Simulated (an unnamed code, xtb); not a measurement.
Two isomers of C4H5BCl2

Structure I is `C=C/C=C/B(Cl)Cl`, a singlet and structure II is `CCC#CB(Cl)Cl`, a singlet. Both are isolated molecules in the gas phase, relaxed with PBE-D3(BJ)/def2-SVP; the shapes shown needn't be the lowest conformers.

I (Å):

```tsv
atom	x (Å)	y (Å)	z (Å)
C	-0.7266	-3.2402	2.7574
C	-1.2089	-2.5443	1.6994
C	-0.4752	-1.4830	1.0395
C	-0.9308	-0.7614	-0.0290
B	-0.1308	0.3608	-0.7114
Cl	-0.8150	1.2321	-2.0891
Cl	1.4877	0.8263	-0.1589
H	0.2714	-3.0229	3.1726
H	-1.3087	-4.0413	3.2372
H	-2.2120	-2.7811	1.3018
H	0.5284	-1.2511	1.4427
H	-1.9351	-1.0034	-0.4219
```

II (Å):

| atom | x (Å) | y (Å) | z (Å) |
| --- | --- | --- | --- |
| C | -1.1275 | -0.9892 | -0.6120 |
| C | -1.2214 | 0.5438 | -0.6962 |
| C | -1.2685 | 1.2121 | 0.5956 |
| C | -1.3068 | 1.7556 | 1.7028 |
| B | -1.3533 | 2.4243 | 3.0511 |
| Cl | -1.2998 | 1.4674 | 4.5341 |
| Cl | -1.4627 | 4.1814 | 3.1848 |
| H | -2.0007 | -1.4109 | -0.0770 |
| H | -1.0958 | -1.4300 | -1.6277 |
| H | -0.2140 | -1.3010 | -0.0689 |
| H | -2.1220 | 0.8450 | -1.2775 |
| H | -0.3591 | 0.9534 | -1.2692 |

Q: Estimate E(II) − E(I) at the level CCSD(T)/def2-SVP + ΔMP2/def2-TZVPP.

A: Calculated at CCSD(T)/def2-SVP + ΔMP2/def2-TZVPP: E(II) − E(I) = +9.9 kcal/mol, so structure I lies lower.

The same difference at several levels:

| level | geometry | E(II) − E(I) (kcal/mol) | departure from the last row (kcal/mol) | job, with rough time for the two |
| --- | --- | --- | --- | --- |
| GFN2-xTB | GFN2-xTB | −1.5 | −11.4 | optimisation |
| HF/STO-3G | GFN2-xTB | −9.6 | −19.5 | single point, 0.28 s |
| r2SCAN-D4/def2-SVP | GFN2-xTB | +11.3 | +1.5 | single point, 2.8 s |
| PBE-D3(BJ)/def2-SVP | PBE-D3(BJ)/def2-SVP | +11.8 | +2.0 | optimisation, 23 s |
| HF/def2-SVP | PBE-D3(BJ)/def2-SVP | +9.8 | −0.1 | part of the CCSD(T) run |
| MP2/def2-SVP | PBE-D3(BJ)/def2-SVP | +5.5 | −4.4 | part of the CCSD(T) run |
| CCSD(T)/def2-SVP | PBE-D3(BJ)/def2-SVP | +9.3 | −0.6 | single point |
| CCSD(T)/def2-SVP + ΔMP2/def2-TZVPP | PBE-D3(BJ)/def2-SVP | +9.9 |  | single point, 39 s |

As drawn, II has 1 C–C, 1 C≡C in place of 2 C=C.

GFN2-xTB, HF/STO-3G put the two in the other order. The largest departure from CCSD(T)/def2-SVP + ΔMP2/def2-TZVPP is that of HF/STO-3G, 19.5 kcal/mol. The last row adds to CCSD(T) the change of the MP2 difference between the two basis sets, here +0.6 kcal/mol.

With thermal terms from frequencies at re-optimised GFN2-xTB minima (ideal gas, soft modes damped towards free rotors, one conformer each, 298.15 K, 1 atm): on the last row, ΔE + ΔZPE = +10.4, ΔH = +10.7, ΔG = +9.8 kcal/mol.

The correlated steps freeze 15 core orbitals. Run with the unnamed code, xtb 6.7.1; the last row on 4 threads of Arm Neoverse V2 on a shared host.
